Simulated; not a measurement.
Reaction (isomerisation): `CB[SiH2]S` → `B[SiH](C)S`

Calculated with an electronic-structure code (gas phase, PBE0-D4/def2-TZVP geometries, no zero-point term in ΔE). CCSD(T)/CBS adds triple-zeta CCSD(T) − MP2 to the extrapolated MP2 energy (def2 sets, frozen cores). Functionals use def2-TZVPP. B3LYP here is the variant with VWN-RPA as its local correlation; programs differ in this. Each species was taken in one conformer, which may not be the lowest.

Q: Is it downhill or uphill in electronic energy at CCSD(T)/CBS, and by how much? (Estimate.)

A: The calculation gave: Uphill: ΔE = +10.3 kJ/mol.

Q: What do these levels give: BLYP-D4, r2SCAN-D4, B97M-V, B3LYP-D4, PBE-QIDH, PBE, PBE0, B3LYP, RPA@PBE/def2-TZVPP, MP2/def2-SVP, CCSD/def2-TZVPP, MP2/def2-QZVPP? (Estimate.)

A: Computed: BLYP-D4 14.8, r2SCAN-D4 15.2, B97M-V 17.4, B3LYP-D4 13.7, PBE-QIDH 12.1, PBE 18.2, PBE0 15.8, B3LYP 14.7, RPA@PBE/def2-TZVPP 9.5, MP2/def2-SVP 18.0, CCSD/def2-TZVPP 10.0, MP2/def2-QZVPP 8.9 kJ/mol.

Q: What do rigid-rotor, harmonic-oscillator terms from PBE0-D4/def2-TZVP frequencies (298.15 K, 1 bar) make of the CCSD(T)/CBS value? (Estimate.)

A: the program gave: ΔZPE = +0.7 kJ/mol, ΔH = +11.5 kJ/mol, ΔS = -2 J/(mol·K), ΔG = +12.2 kJ/mol.

Largest T1 diagnostic among the species: 0.011.

At CCSD(T), def2-SVP lies +9.1 kJ/mol from the extrapolated value and def2-TZVPP +0.1 kJ/mol. From BLYP to BHLYP (50 % exact exchange), in def2-TZVPP and without D4, ΔE moves by −3.5 kJ/mol. Leaving LDA and LC-ωPBE aside and taking each functional with its dispersion term where it has one, the values, not all of them listed here, spread over 6.0 kJ/mol, from BHLYP-D4 to PBE-D4. LDA lies +6.1 kJ/mol from PBE without D4.

Wall times of runs on species here (11 atoms): BLYP-D4/def2-TZVPP single point (2 runs), 2.9 to 5.5 s each; LC-wPBE/def2-TZVPP single point (2 runs), 3.4 to 7 s each; BHLYP-D4/def2-TZVPP single point (2 runs), 3.9 to 8.5 s each; r2SCAN-D4/def2-TZVPP single point (2 runs), 6 to 13 s each; PBE0-D4/def2-TZVP relaxation (2 runs), 40 s to 1.8 min each; CCSD(T)/def2-TZVPP single point (2 runs), 6 to 13 min each. They ran on 2 threads of Arm Neoverse N1 or Arm Neoverse V2. The hosts were shared, so the times are rough. The program was a development build.
